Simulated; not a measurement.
CH3ClGa (SMILES [CH3][Ga+][Cl]), charge +1, singlet, geometry from GFN2-xTB (such geometries of metal compounds can be far from the true shape); HF/def2-SV(P).

A correct input:

Input for the program:
Input:
```yaml
crystal:
  periodic: [false, false, false]
  atoms:
    - {symbol: Ga, position_ang: [-0.02949605, 0.21092034, -0.17180108]}
    - {symbol: C, position_ang: [-0.25182895, 1.80077869, -1.46678940]}
    - {symbol: H, position_ang: [-1.09263920, 2.40726386, -1.11189005]}
    - {symbol: H, position_ang: [-0.45232670, 1.39490913, -2.46469233]}
    - {symbol: H, position_ang: [0.68104669, 2.37554123, -1.45535510]}
    - {symbol: Cl, position_ang: [0.19348649, -1.38358335, 1.12697102]}
basis:
  gaussian:
    orbitals: def2-SV_P_.json
hamiltonian:
  xc: hf
total_charge: 1
```
The basis file holds def2-SV(P) in the JSON format of the Basis Set Exchange.

It converges to -2421.72557 Eh.

Edit:
```diff
 total_charge: 1
+magnetization: {spin_polarized: true, initial_magnetization: 2}
```

Problem. What does the program do after this edit?

Solution. 2 unpaired electrons were typed, another state of the same parity. The run ends without an error, but with the wrong result: -2421.53964 Eh against -2421.72557 Eh for the correct input (116.7 kcal/mol). Signs: <S^2> 2.02 in place of 0.00.

Edit:
```diff
   xc: hf
-total_charge: 1
+total_charge: 2
```

Problem. What happens when this is run?

Solution. The charge was typed as 2. The run ends without an error, but with the wrong result: -2421.10711 Eh against -2421.72557 Eh for the correct input (388.1 kcal/mol). Signs: <S^2> 0.75 in place of 0.00.

Edit:
```diff
   atoms:
-    - {symbol: Ga, position_ang: [-0.02949605, 0.21092034, -0.17180108]}
+    - {symbol: Ga, position: [-0.02949605, 0.21092034, -0.17180108]}
```

Problem. What happens when this is run?

Solution. position was typed without its unit. The program stops before any SCF cycle: `Error: invalid value for 'crystal.atoms': an atom of a molecule in open space has symbol and position_ang alone`.

Edit:
```diff
 total_charge: 1
+accuracy: tight
```

Problem. What does the program do after this edit?

Solution. accuracy has a value that isn't offered. The program stops before any SCF cycle: `Error: YAML parse error: error: line 16 column 1: unknown variant 'tight', expected one of low, medium, high`.
